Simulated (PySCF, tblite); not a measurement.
Isomers of C3H7N3Si. Method: GFN2-xTB as coded in tblite; computed harmonic values from a numerical Hessian at the method's own geometry, unscaled. The method is semi-empirical: single wavenumbers can be off by several per cent or more. Modes of hydrogen on silicon can be 10 to 20 % off. One conformer each.

Electronic energies: PBE0/pcSseg-1 single points on the GFN2-xTB geometries (PySCF, gas phase).

| SMILES | electronic energy, lowest = 0 (kJ/mol) |
| --- | --- |
| Cc1ncn([SiH3])n1 | 0.0 |
| Cc1[nH]nnc1[SiH3] | 115.5 |
| Cc1ncnn1[SiH3] | 6.6 |
| Cn1cnnc1[SiH3] | 99.5 |
| Cn1nncc1[SiH3] | 129.5 |

How do GFN2-xTB zero-point energies change the relative energies?

```json
{"SMILES": "Cc1ncn([SiH3])n1", "ZPE (kJ/mol)": "259.4", "of it from modes above 1550 cm⁻¹": "124.2", "electronic (kJ/mol)": "0.0", "with ZPE, lowest = 0 (kJ/mol)": "0.0", "lowest mode (cm⁻¹)": "50", "rings": "1"}
{"SMILES": "Cc1ncnn1[SiH3]", "ZPE (kJ/mol)": "259.8", "of it from modes above 1550 cm⁻¹": "124.1", "electronic (kJ/mol)": "6.6", "with ZPE, lowest = 0 (kJ/mol)": "7.1", "lowest mode (cm⁻¹)": "43", "rings": "1"}
{"SMILES": "Cn1cnnc1[SiH3]", "ZPE (kJ/mol)": "258.9", "of it from modes above 1550 cm⁻¹": "113.6", "electronic (kJ/mol)": "99.5", "with ZPE, lowest = 0 (kJ/mol)": "99.1", "lowest mode (cm⁻¹)": "41", "rings": "1"}
{"SMILES": "Cc1[nH]nnc1[SiH3]", "ZPE (kJ/mol)": "258.3", "of it from modes above 1550 cm⁻¹": "124.6", "electronic (kJ/mol)": "115.5", "with ZPE, lowest = 0 (kJ/mol)": "114.4", "lowest mode (cm⁻¹)": "17i", "rings": "1"}
{"SMILES": "Cn1nncc1[SiH3]", "ZPE (kJ/mol)": "259.2", "of it from modes above 1550 cm⁻¹": "113.7", "electronic (kJ/mol)": "129.5", "with ZPE, lowest = 0 (kJ/mol)": "129.4", "lowest mode (cm⁻¹)": "80", "rings": "1"}
```

The zero-point energies span 1.5 kJ/mol, from `Cc1[nH]nnc1[SiH3]` to `Cc1ncnn1[SiH3]`. Slightly imaginary modes are left out of the zero-point energy: `Cc1[nH]nnc1[SiH3]` 17.0i cm⁻¹. The order is unchanged.

And how do the electronic energies of GFN2-xTB itself compare?

`Cc1ncn([SiH3])n1` 3.3; `Cc1ncnn1[SiH3]` 0.0; `Cn1cnnc1[SiH3]` 108.1; `Cc1[nH]nnc1[SiH3]` 168.4; `Cn1nncc1[SiH3]` 153.0 kJ/mol, lowest = 0. Against the energies above, taken from the same isomer `Cc1ncn([SiH3])n1`, the largest difference is 49.6 kJ/mol.

Wall times with 14 atoms in the input, where recorded: PBE0/pcSseg-1 NMR shielding in PySCF (5 runs), 15 to 29 s each. They ran on one thread of Arm Neoverse V2 (where recorded). The times give a sense of scale. Some hosts were shared, so the times are rough.
